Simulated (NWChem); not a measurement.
```csv
,SMILES,formula,geometry optimised at
A,[CH3][Ga]([F])[Br],CH3BrFGa,PBE0/def2-SVP
B,[NH]=[Zr]([F])[F],ZrNHF2,PBE0/def2-SVP
C,N[Te]Br,NH2TeBr,PBE0/def2-SVP
D,O=CC1=NC[SiH2]1,C3H5NOSi,PBE0/def2-SVP
```

Task: Rank by static isotropic polarisability, lowest first, as NWChem gives it at B3LYP/def2-SVPD; def2 core potentials past Kr. Flexible species stand in one conformer each, which need not be the lowest.

Result: B (44.1 bohr³), A (62.2 bohr³), D (72.5 bohr³), C (75.5 bohr³)
